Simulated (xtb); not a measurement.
xtb input (GFN1-xTB):

```bash
xtb mol.xyz --gfn 1 --sp --chrg 1 --uhf 0
```
mol.xyz:
```
3

In     0.00000000     0.00000000     0.00000000
Br     0.00000000     0.00000000     2.36845088
Br    -0.00000000    -0.00000000    -2.36845088
```

Output:

```
           -------------------------------------------------
          |                Calculation Setup                |
           -------------------------------------------------

           -------------------------------------------------
          |                 G F N 1 - x T B                 |
           -------------------------------------------------

        Reference                      10.1021/acs.jctc.7b00118
      * Hamiltonian:
        H0-scaling (s, p, d)           1.850000    2.250000    2.000000
        zeta-weighting                 0.000000
      * Dispersion:
        s8                             2.400000
        a1                             0.630000
        a2                             5.000000
        s9                             0.000000
      * Repulsion:
        kExp                           1.500000
        rExp                           1.000000
      * Coulomb:
        alpha                          2.000000
        third order                    atomic
        anisotropic                    false
      * Halogen bond correction:
        rad-scale                      1.300000
        damping                        0.440000

          ...................................................
          :                      SETUP                      :
          :.................................................:
          :  # basis functions                  30          :
          :  # atomic orbitals                  27          :
          :  # shells                            9          :
          :  # electrons                        16          :
          :  # halogen bonds                     0          :
          :  max. iterations                   250          :
          :  Hamiltonian                  GFN1-xTB          :
          :  restarted?                      false          :
          :  GBSA solvation                  false          :
          :  PC potential                    false          :
          :  electronic temp.          300.0000000     K    :
          :  accuracy                    1.0000000          :
          :  -> integral cutoff          0.2500000E+02      :
          :  -> integral neglect         0.1000000E-07      :
          :  -> SCF convergence          0.1000000E-05 Eh   :
          :  -> wf. convergence          0.2000000E-04 e    :
          :  Broyden damping             0.4000000          :
          :  net charge                          1          :
          :  unpaired electrons                  0          :
          ...................................................

 iter      E             dE          RMSdq      gap      omega  full diag
   1     -8.9093263 -0.890933E+01  0.268E+00    3.82       0.0  T
   2     -8.9256489 -0.163226E-01  0.903E-01    3.58       1.0  T
   3     -8.9276836 -0.203474E-02  0.619E-01    3.65       1.0  T
   4     -8.9278608 -0.177237E-03  0.429E-02    3.63       1.3  T
   5     -8.9278708 -0.996178E-05  0.199E-03    3.63      29.0  T
   6     -8.9278708 -0.126532E-07  0.702E-04    3.63      82.2  T
   7     -8.9278708 -0.156085E-08  0.906E-07    3.63   63694.9  T
   8     -8.9278708  0.355271E-14  0.299E-07    3.63  100000.0  T

   *** convergence criteria satisfied after 8 iterations ***

         #    Occupation            Energy/Eh            Energy/eV
      -------------------------------------------------------------
         1        2.0000           -0.9550132             -25.9872
         2        2.0000           -0.9510670             -25.8799
         3        2.0000           -0.8419387             -22.9103
         4        2.0000           -0.6884514             -18.7337
         5        2.0000           -0.6798208             -18.4989
         6        2.0000           -0.6798208             -18.4989
         7        2.0000           -0.6737441             -18.3335
         8        2.0000           -0.6737441             -18.3335 (HOMO)
         9                         -0.5402350             -14.7005 (LUMO)
        10                         -0.3723702             -10.1327
        11                         -0.3723702             -10.1327
        12                         -0.3581863              -9.7467
        13                         -0.3581863              -9.7467
       ...                                ...                  ...
        27                          0.6682355              18.1836
      -------------------------------------------------------------
                  HL-Gap            0.1335091 Eh            3.6330 eV
             Fermi-level           -0.6069895 Eh          -16.5170 eV

 SCC (total)                   0 d,  0 h,  0 min,  0.004 sec
 SCC setup                      ...        0 min,  0.000 sec (  2.251%)
 Dispersion                     ...        0 min,  0.000 sec (  0.962%)
 classical contributions        ...        0 min,  0.000 sec (  0.420%)
 integral evaluation            ...        0 min,  0.001 sec ( 27.274%)
 iterations                     ...        0 min,  0.001 sec ( 31.823%)
 molecular gradient             ...        0 min,  0.001 sec ( 32.391%)
 printout                       ...        0 min,  0.000 sec (  4.643%)

         :::::::::::::::::::::::::::::::::::::::::::::::::::::
         ::                     SUMMARY                     ::
         :::::::::::::::::::::::::::::::::::::::::::::::::::::
         :: total energy              -8.876186820478 Eh    ::
         :: gradient norm              0.077950352134 Eh/a0 ::
         :: HOMO-LUMO gap              3.632967335621 eV    ::
         ::.................................................::
         :: SCC energy                -8.927870819277 Eh    ::
         :: -> electrostatic           0.095980641960 Eh    ::
         :: repulsion energy           0.052734428022 Eh    ::
         :: dispersion energy         -0.001050429224 Eh    ::
         :: halogen bond corr.         0.000000000000 Eh    ::
         :: add. restraining           0.000000000000 Eh    ::
         :: total charge               1.000000000000 e     ::
         :::::::::::::::::::::::::::::::::::::::::::::::::::::

           -------------------------------------------------
          |                Property Printout                |
           -------------------------------------------------

    * Orbital Energies and Occupations

         #    Occupation            Energy/Eh            Energy/eV
      -------------------------------------------------------------
         1        2.0000           -0.9550132             -25.9872
         2        2.0000           -0.9510670             -25.8799
         3        2.0000           -0.8419387             -22.9103
         4        2.0000           -0.6884514             -18.7337
         5        2.0000           -0.6798208             -18.4989
         6        2.0000           -0.6798208             -18.4989
         7        2.0000           -0.6737441             -18.3335
         8        2.0000           -0.6737441             -18.3335 (HOMO)
         9                         -0.5402350             -14.7005 (LUMO)
        10                         -0.3723702             -10.1327
        11                         -0.3723702             -10.1327
        12                         -0.3581863              -9.7467
        13                         -0.3581863              -9.7467
        14                         -0.3255219              -8.8579
        15                         -0.3255219              -8.8579
        16                         -0.3246543              -8.8343
        17                         -0.3246003              -8.8328
        18                         -0.3246003              -8.8328
        19                         -0.3022428              -8.2244
Note: The following floating-point exceptions are signalling: IEEE_DENORMAL
normal termination of xtb
       ...                                ...                  ...
        27                          0.6682355              18.1836
      -------------------------------------------------------------
                  HL-Gap            0.1335091 Eh            3.6330 eV
             Fermi-level           -0.6069895 Eh          -16.5170 eV

  Mulliken/CM5 charges         n(s)   n(p)   n(d)
     1In    0.81368  0.79707   1.473  0.567  0.146
     2Br    0.09316  0.10146   1.924  4.981  0.002
     3Br    0.09316  0.10146   1.924  4.981  0.002

Wiberg/Mayer (AO) data.
largest (>0.10) Wiberg bond orders for each atom

 ---------------------------------------------------------------------------
     #   Z sym  total        # sym  WBO       # sym  WBO       # sym  WBO
 ---------------------------------------------------------------------------
     1  49 In   2.046 --     2 Br   1.023     3 Br   1.023
     2  35 Br   1.424 --     1 In   1.023     3 Br   0.401
     3  35 Br   1.424 --     1 In   1.023     2 Br   0.401
 ---------------------------------------------------------------------------

Topologies differ in total number of bonds
Writing topology from bond orders to xtbtopo.mol

 dipole moment from electron density (au)
     X       Y       Z
  -0.0000   0.0000   0.0000  total (Debye):    0.000

           -------------------------------------------------
          | TOTAL ENERGY               -8.876186820478 Eh   |
          | GRADIENT NORM               0.077950352134 Eh/α |
          | HOMO-LUMO GAP               3.632967335621 eV   |
           -------------------------------------------------

------------------------------------------------------------------------
------------------------------------------------------------------------
 total:
 SCF:
```
